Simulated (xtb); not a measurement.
Input for xtb:
```
$ xtb mol.xyz --gfn 2 --opt vtight --json

# file mol.xyz
5

Se    -0.03170258     0.02288682     0.58853957
F      0.99194618     1.33615206    -0.16913136
F      1.39217527    -0.96658534    -0.13962327
F     -0.99192647    -1.31656933    -0.15540141
F     -1.29226217     0.95218985    -0.15041594
```

Question: What does this run give for the total energy at the end of the optimisation, dipole moment, HOMO-LUMO gap?

Answer: 
```
Item                                              Result
-------------------------------------------  -----------
total energy at the end of the optimisation  -22.1077 Eh
dipole moment                                     2.48 D
HOMO-LUMO gap                                    6.69 eV
```

The optimisation ends in a square pyramid with selenium at the apex and four nearly equal Se-F bonds. The ground state of SeF4 is seesaw-shaped, so these values belong to the pyramid and not to the real molecule's structure.
